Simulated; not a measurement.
PBE against PBE0 for TaCl5 (SMILES [Cl][Ta]([Cl])([Cl])([Cl])[Cl]), multiplicity 1. Each level is taken at its own relaxed geometries (where no basis is named, def2-TZVP with def2 ECPs; DFT functionals carry a dispersion term only where D3 is named).

The structure compared is the lowest at PBE0 among those that both levels reach and that pass the checks made (modes over 15 cm⁻¹, clear bonding, no singlet with degenerate open orbitals and, where defined, T1 under 0.022 for singlets or 0.03 for open shells and <S²> within 0.1 of the pure value). Its geometry at PBE0:

```xyz
6

Ta     0.0000     0.0000     0.0000
Cl     1.0702    -1.8100     0.9836
Cl     1.3826     1.4222     1.1150
Cl    -1.0692     1.8113    -0.9824
Cl     0.5825    -0.7736    -2.0588
Cl    -1.9661    -0.6498     0.9427
```
Charge 0, spin multiplicity 1.

| quantity | PBE | PBE0 | PBE − PBE0 |
|---|---|---|---|
| mean Cl–Ta bond (Å) | 2.311 | 2.294 | +0.017 |
| highest mode (cm⁻¹) | 392 | 409 | -17 |
| harmonic zero-point energy (kcal/mol) | 3.94 | 4.09 | -0.15 |

The ab initio and DFT runs are restricted. Only some starts were tried; other isomers or loose complexes may lie lower. Modes are matched by rank, not by symmetry. 

PBE0 is itself an approximate functional, so these are differences between two approximations. Differences are taken before rounding.
Like structures have the same bonds, angles within 12° and torsions within 30°; open shells and d-metal species must also agree within 0.045 Å and 12 % in the top mode, and such a diatomic may not be both longer by over 0.015 Å and stiffer by over 3 % at one level, to screen out the grossest mismatches of electronic state.
Spin–orbit coupling is left out, which matters for heavy atoms.
Bonds are judged by distance (1.2 times the sum of covalent radii, 1.32 for bridging hydrogen, 1.5 where pieces are held stiffly; atoms across a flat four-ring of two O, N, S or halogen bridges, and doubly bridged s-block atoms, are not joined).
